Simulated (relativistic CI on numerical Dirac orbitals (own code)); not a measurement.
**Level scheme of No CI**

Calculated at this level of theory: Dirac-Coulomb-Breit CI, orbitals from a KLI potential per configuration, model QED, unscaled Slater integrals (own radial code, finite nucleus).

CI space: 1s2, 1s.2s, 1s.2p, 1s.3s, 1s.3p, 1s.3d, 1s.4s, 1s.4p, 1s.4d, 1s.4f, 1s.5s, 1s.5p, 1s.5d, 1s.5f, 1s.5g, 1s.6s, 1s.6p, 1s.6d, 2s2. Levels of other configurations are missing.

| No. | Configuration | Term | J | E (Ry) | % | Next component (%) | jj configuration (%) |
| --- | --- | --- | --- | --- | --- | --- | --- |
| 1 | 1s2 | 1S | 0 | 0.0 | 100 |  | closed (100) |
| 2 | 1s.2s | 3S | 1 | 9009.4 | 100 |  | 1s 2s (100) |
| 3 | 1s.2p | 3P° | 1 | 9019.3 | 67 | 33 1P° | 1s 2p1/2 (100) |
| 4 | 1s.2p | 3P° | 0 | 9032.5 | 100 |  | 1s 2p1/2 (100) |
| 5 | 1s.2s | 1S | 0 | 9035.0 | 100 |  | 1s 2s (100) |
| 6 | 1s.2p | 3P° | 2 | 9559.5 | 100 |  | 1s 2p3/2 (100) |
| 7 | 1s.2p | 1P° | 1 | 9564.7 | 67 | 33 3P° | 1s 2p3/2 (100) |
| 8 | 1s.3s | 3S | 1 | 10851.7 | 100 |  | 1s 3s (100) |
| 9 | 1s.3p | 3P° | 1 | 10853.9 | 67 | 33 1P° | 1s 3p1/2 (100) |
| 10 | 1s.3p | 3P° | 0 | 10857.2 | 100 |  | 1s 3p1/2 (100) |
| 11 | 1s.3s | 1S | 0 | 10858.4 | 100 |  | 1s 3s (100) |
| 12 | 1s.3p | 3P° | 2 | 11015.1 | 100 |  | 1s 3p3/2 (100) |
| 13 | 1s.3d | 3D | 2 | 11015.6 | 60 | 40 1D | 1s 3d3/2 (100) |
| 14 | 1s.3d | 3D | 1 | 11016.4 | 100 |  | 1s 3d3/2 (100) |
| 15 | 1s.3p | 1P° | 1 | 11016.8 | 67 | 33 3P° | 1s 3p3/2 (100) |
| 16 | 1s.3d | 3D | 3 | 11053.5 | 100 |  | 1s 3d5/2 (100) |
| 17 | 1s.3d | 1D | 2 | 11054.0 | 60 | 40 3D | 1s 3d5/2 (100) |
| 18 | 1s.4s | 3S | 1 | 11470.0 | 100 |  | 1s 4s (100) |
| 19 | 1s.4p | 3P° | 1 | 11470.8 | 67 | 33 1P° | 1s 4p1/2 (100) |
| 20 | 1s.4p | 3P° | 0 | 11472.1 | 100 |  | 1s 4p1/2 (100) |
| 21 | 1s.4s | 1S | 0 | 11472.6 | 100 |  | 1s 4s (100) |
| 22 | 1s.4p | 3P° | 2 | 11537.7 | 100 |  | 1s 4p3/2 (100) |
| 23 | 1s.4d | 3D | 2 | 11537.9 | 60 | 40 1D | 1s 4d3/2 (100) |
| 24 | 1s.4d | 3D | 1 | 11538.2 | 100 |  | 1s 4d3/2 (100) |
| 25 | 1s.4p | 1P° | 1 | 11538.4 | 67 | 33 3P° | 1s 4p3/2 (100) |
| 26 | 1s.4f | 3F° | 3 | 11554.1 | 57 | 43 1F° | 1s 4f5/2 (100) |
| 27 | 1s.4d | 3D | 3 | 11554.1 | 100 |  | 1s 4d5/2 (100) |
| 28 | 1s.4f | 3F° | 2 | 11554.2 | 100 |  | 1s 4f5/2 (100) |
| 29 | 1s.4d | 1D | 2 | 11554.3 | 60 | 40 3D | 1s 4d5/2 (100) |
| 30 | 1s.4f | 3F° | 4 | 11561.6 | 100 |  | 1s 4f7/2 (100) |
| 31 | 1s.4f | 1F° | 3 | 11561.7 | 57 | 43 3F° | 1s 4f7/2 (100) |
| 32 | 1s.5s | 3S | 1 | 11745.8 | 100 |  | 1s 5s (100) |
| 33 | 1s.5p | 3P° | 1 | 11746.2 | 67 | 33 1P° | 1s 5p1/2 (100) |
| 34 | 1s.5p | 3P° | 0 | 11746.8 | 100 |  | 1s 5p1/2 (100) |
| 35 | 1s.5s | 1S | 0 | 11747.1 | 100 |  | 1s 5s (100) |
| 36 | 1s.5p | 3P° | 2 | 11779.9 | 100 |  | 1s 5p3/2 (100) |
| 37 | 1s.5d | 3D | 2 | 11780.0 | 60 | 40 1D | 1s 5d3/2 (100) |
| 38 | 1s.5d | 3D | 1 | 11780.2 | 100 |  | 1s 5d3/2 (100) |
| 39 | 1s.5p | 1P° | 1 | 11780.2 | 67 | 33 3P° | 1s 5p3/2 (100) |
| 40 | 1s.5f | 3F° | 3 | 11788.3 | 57 | 43 1F° | 1s 5f5/2 (100) |
| 41 | 1s.5d | 3D | 3 | 11788.3 | 100 |  | 1s 5d5/2 (100) |
| 42 | 1s.5f | 3F° | 2 | 11788.3 | 100 |  | 1s 5f5/2 (100) |
| 43 | 1s.5d | 1D | 2 | 11788.4 | 60 | 40 3D | 1s 5d5/2 (100) |
| 44 | 1s.5g | 3G | 4 | 11792.2 | 55 | 45 1G | 1s 5g7/2 (100) |
| 45 | 1s.5f | 3F° | 4 | 11792.2 | 100 |  | 1s 5f7/2 (100) |

Energies count from the lowest computed level; ° marks odd parity. Filled j subshells are mostly left out of the jj labels.

The mean weight of the leading LS term, summed over parents, in these 45 levels is 85 %, and that of the leading jj configuration (from the same eigenvectors) 100 %, so jj coupling describes them better and the LS labels are nominal.

At this charge energies of transitions that change n are usually good to better than 1 %, and those within a shell (Δn = 0) to a few per cent.

LS names give the leading component of a level, which can be under half, so a name can repeat, a term be missing and a line seem to break the LS rules.

Run time: a run of the calculation behind this needed 1.5 s (wall time) on one thread (processor not recorded).
